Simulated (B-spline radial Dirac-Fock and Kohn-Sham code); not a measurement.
## Cf⁺: L3-M23M23 lines in intermediate coupling

System: californium as Cf⁺, [Rn] 5f10 7p1 (not the ground configuration).

The run's input, task.json:

```json
{"items": [{
  "Z": 98,
  "q": 1,
  "cfg": [[1, 0, 2], [2, 0, 2], [2, 1, 6], [3, 0, 2], [3, 1, 6], [3, 2, 10], [4, 0, 2], [4, 1, 6], [4, 2, 10], [4, 3, 14], [5, 0, 2], [5, 1, 6], [5, 2, 10], [5, 3, 10], [6, 0, 2], [6, 1, 6], [7, 1, 1]],
  "A": 251,
  "rrms": 5.8435,
  "do": ["binding", "quiet", "double"]
}]}
```

Launch: `python xray_run.py task.json out`

The computed values come from a radial B-spline solver: ΔSCF Dirac-Fock with Breit, self-energy and vacuum polarisation, finite nucleus, configuration average. The two-hole levels come from diagonalising the Coulomb interaction among the jj configurations; intensities are independent-particle Coulomb rates. Kinetic energies are from the vacuum level. The model has no electron correlation. Open outer shells are spectators and are not coupled to the holes.

```tsv
kinetic energy (eV)	J	leading jj holes (weight)	leading LS term (weight)	intensity (%)
7069.6	0	M2M2 (1.00)	³P0 (0.66)	0.0
8313.6	2	M2M3 (1.00)	¹D2 (0.67)	33.7
8326.8	1	M2M3 (1.00)	³P1 (1.00)	14.7
9529.5	0	M3M3 (1.00)	¹S0 (0.66)	12.2
9556.1	2	M3M3 (1.00)	³P2 (0.67)	39.4
```

The strongest line, by its leading LS label ³P2, lies at 9556.1 eV. The mean weight of the leading component is 1.00 in jj and 0.73 in LS coupling, so jj labels describe these levels better.
